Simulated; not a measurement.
Born–Oppenheimer molecular dynamics of ClH5OSi2 (9 atoms, charge 0, multiplicity 1). It goes on from the last frame of an earlier run, with new velocities.

All numbers below come from RKS PBE-D4/def2-SVP.

- ensemble: NVE (velocity Verlet)
- time step: 0.5 fs
- steps asked: 150
- starting velocities drawn for: 500 K
- seed: 621378

Frames 1 fs apart, positions in Å, forces in eV/Å.

Velocities at 50 fs (Å/ps):

```
Si 1.46 0.14 -0.38
O 0.44 -2.26 8.44
Si -5.73 4.56 -1.38
H 14.84 -4.84 18.86
H 36.33 -35.00 1.86
H -5.02 -16.19 0.19
Cl 1.64 -0.38 -2.97
H 0.70 23.94 -3.44
H 7.75 -49.73 2.27
```

```xyz
9
Properties=species:S:1:pos:R:3:forces:R:3 time_fs=50 energy_less_start_eV=-0.061 T=565
Si -0.145 -0.203 -0.089 -0.28 1.80 0.66
O -0.762 0.392 1.387 0.62 -0.80 -0.54
Si -1.512 -0.273 2.768 -1.51 1.27 -1.44
H -2.903 -0.605 2.131 0.71 -0.48 0.74
H -0.733 -1.259 3.522 0.29 -0.71 0.03
H -1.821 0.836 3.721 0.16 0.15 0.09
Cl 1.823 -0.677 0.172 0.61 -0.75 0.25
H 0.038 0.884 -1.091 -0.35 0.38 0.08
H -1.031 -1.162 -0.755 -0.24 -0.86 0.12
9
Properties=species:S:1:pos:R:3:forces:R:3 time_fs=51 energy_less_start_eV=-0.147 T=660
Si -0.144 -0.202 -0.089 -0.56 1.62 0.41
O -0.762 0.389 1.395 0.69 -0.73 -0.85
Si -1.518 -0.269 2.766 -0.65 0.37 -0.86
H -2.885 -0.612 2.154 0.38 -0.55 0.56
H -0.696 -1.296 3.523 -0.24 -0.05 -0.38
H -1.826 0.820 3.722 0.13 0.33 0.25
Cl 1.825 -0.677 0.170 0.60 -0.71 0.25
H 0.037 0.910 -1.093 -0.43 0.08 0.28
H -1.024 -1.215 -0.752 0.07 -0.38 0.34
9
Properties=species:S:1:pos:R:3:forces:R:3 time_fs=52 energy_less_start_eV=-0.156 T=670
Si -0.142 -0.201 -0.090 -0.79 1.40 0.21
O -0.761 0.386 1.403 0.73 -0.65 -1.12
Si -1.524 -0.264 2.764 0.19 -0.32 -0.32
H -2.863 -0.625 2.181 -0.04 -0.62 0.33
H -0.661 -1.334 3.521 -0.65 0.47 -0.66
H -1.829 0.808 3.725 0.12 0.47 0.37
Cl 1.826 -0.678 0.167 0.58 -0.65 0.24
H 0.032 0.936 -1.093 -0.49 -0.19 0.44
H -1.016 -1.272 -0.746 0.34 0.10 0.51
9
Properties=species:S:1:pos:R:3:forces:R:3 time_fs=53 energy_less_start_eV=-0.113 T=624
Si -0.141 -0.200 -0.090 -0.94 1.15 0.11
O -0.759 0.383 1.410 0.75 -0.56 -1.34
Si -1.530 -0.259 2.762 0.95 -0.76 0.16
H -2.842 -0.643 2.212 -0.51 -0.71 0.09
H -0.633 -1.368 3.513 -0.93 0.84 -0.80
H -1.831 0.801 3.732 0.11 0.53 0.41
Cl 1.829 -0.679 0.164 0.55 -0.59 0.22
H 0.022 0.960 -1.089 -0.51 -0.40 0.53
H -1.006 -1.328 -0.734 0.53 0.50 0.62
9
Properties=species:S:1:pos:R:3:forces:R:3 time_fs=54 energy_less_start_eV=-0.066 T=572
Si -0.141 -0.198 -0.090 -1.01 0.91 0.12
O -0.757 0.379 1.416 0.74 -0.47 -1.52
Si -1.536 -0.255 2.760 1.52 -0.97 0.57
H -2.826 -0.668 2.243 -0.92 -0.78 -0.12
H -0.613 -1.394 3.497 -1.08 1.06 -0.84
H -1.831 0.798 3.742 0.12 0.50 0.37
Cl 1.831 -0.680 0.161 0.52 -0.52 0.20
H 0.007 0.981 -1.081 -0.52 -0.53 0.55
H -0.990 -1.379 -0.717 0.63 0.81 0.66
9
Properties=species:S:1:pos:R:3:forces:R:3 time_fs=55 energy_less_start_eV=-0.056 T=562
Si -0.141 -0.196 -0.090 -1.01 0.67 0.23
O -0.755 0.375 1.421 0.70 -0.39 -1.65
Si -1.542 -0.250 2.758 1.81 -1.06 0.88
H -2.818 -0.701 2.274 -1.13 -0.78 -0.24
H -0.603 -1.409 3.473 -1.14 1.16 -0.79
H -1.831 0.800 3.756 0.14 0.39 0.25
Cl 1.833 -0.681 0.158 0.48 -0.45 0.18
H -0.012 0.996 -1.066 -0.50 -0.58 0.51
H -0.968 -1.423 -0.694 0.65 1.03 0.65
9
Properties=species:S:1:pos:R:3:forces:R:3 time_fs=56 energy_less_start_eV=-0.104 T=614
Si -0.141 -0.194 -0.090 -0.95 0.43 0.43
O -0.752 0.371 1.426 0.63 -0.30 -1.74
Si -1.546 -0.246 2.757 1.76 -1.09 1.06
H -2.821 -0.741 2.302 -1.06 -0.66 -0.26
H -0.605 -1.414 3.442 -1.11 1.17 -0.69
H -1.829 0.806 3.773 0.16 0.23 0.07
Cl 1.835 -0.682 0.156 0.43 -0.38 0.15
H -0.037 1.006 -1.047 -0.46 -0.55 0.40
H -0.940 -1.457 -0.664 0.60 1.14 0.58
9
Properties=species:S:1:pos:R:3:forces:R:3 time_fs=57 energy_less_start_eV=-0.195 T=714
Si -0.141 -0.191 -0.089 -0.84 0.21 0.70
O -0.749 0.367 1.429 0.53 -0.22 -1.76
Si -1.550 -0.243 2.756 1.39 -1.11 1.10
H -2.835 -0.787 2.328 -0.74 -0.43 -0.20
H -0.617 -1.407 3.404 -0.99 1.08 -0.52
H -1.826 0.815 3.790 0.18 0.06 -0.14
Cl 1.838 -0.684 0.153 0.39 -0.29 0.12
H -0.066 1.011 -1.024 -0.41 -0.45 0.24
H -0.906 -1.480 -0.629 0.48 1.15 0.46
9
Properties=species:S:1:pos:R:3:forces:R:3 time_fs=58 energy_less_start_eV=-0.290 T=818
Si -0.142 -0.188 -0.089 -0.66 0.03 1.03
O -0.745 0.362 1.431 0.42 -0.14 -1.74
Si -1.554 -0.240 2.755 0.81 -1.09 1.00
H -2.855 -0.838 2.352 -0.30 -0.11 -0.10
H -0.638 -1.391 3.361 -0.76 0.85 -0.28
H -1.821 0.823 3.805 0.18 -0.10 -0.32
Cl 1.841 -0.685 0.151 0.35 -0.21 0.09
H -0.098 1.012 -1.000 -0.35 -0.28 0.02
H -0.868 -1.492 -0.590 0.31 1.05 0.31
9
Properties=species:S:1:pos:R:3:forces:R:3 time_fs=59 energy_less_start_eV=-0.343 T=876
Si -0.143 -0.186 -0.088 -0.43 -0.08 1.39
O -0.742 0.358 1.433 0.29 -0.05 -1.67
Si -1.557 -0.237 2.755 0.12 -0.95 0.78
H -2.878 -0.889 2.375 0.15 0.24 -0.02
H -0.666 -1.366 3.315 -0.39 0.45 0.03
H -1.814 0.831 3.818 0.16 -0.22 -0.46
Cl 1.843 -0.687 0.148 0.31 -0.12 0.05
H -0.134 1.010 -0.974 -0.29 -0.07 -0.22
H -0.826 -1.494 -0.548 0.08 0.81 0.12
9
Properties=species:S:1:pos:R:3:forces:R:3 time_fs=60 energy_less_start_eV=-0.319 T=850
Si -0.144 -0.183 -0.087 -0.14 -0.05 1.75
O -0.738 0.353 1.433 0.15 0.03 -1.55
Si -1.560 -0.235 2.755 -0.60 -0.65 0.46
H -2.899 -0.938 2.398 0.50 0.55 0.03
H -0.699 -1.337 3.270 0.10 -0.13 0.41
H -1.806 0.837 3.826 0.14 -0.29 -0.55
Cl 1.846 -0.688 0.145 0.27 -0.03 0.02
H -0.173 1.007 -0.951 -0.24 0.15 -0.45
H -0.784 -1.488 -0.504 -0.19 0.43 -0.10
9
Properties=species:S:1:pos:R:3:forces:R:3 time_fs=61 energy_less_start_eV=-0.213 T=734
Si -0.145 -0.180 -0.085 0.18 0.12 2.02
O -0.734 0.348 1.432 0.01 0.12 -1.38
Si -1.564 -0.233 2.755 -1.26 -0.22 0.08
H -2.916 -0.982 2.421 0.73 0.81 0.03
H -0.730 -1.309 3.229 0.68 -0.83 0.80
H -1.796 0.840 3.829 0.10 -0.30 -0.57
Cl 1.849 -0.690 0.143 0.24 0.06 -0.02
H -0.214 1.005 -0.932 -0.19 0.30 -0.63
H -0.744 -1.478 -0.462 -0.49 -0.06 -0.33
```

Of the whole run (75 fs, mean temperature of the second half 528 K): The conserved energy stayed within 0.31 meV per atom of its start (net change -0.27 meV per atom), so the integration is sound. A run of 0.075 ps of so small a system gives no equilibrium averages.

Run time: 2.9 min on 1 thread of AMD EPYC 9R45 96-Core Processor (Zen 5), on a shared host, peak memory 0.14 GiB.
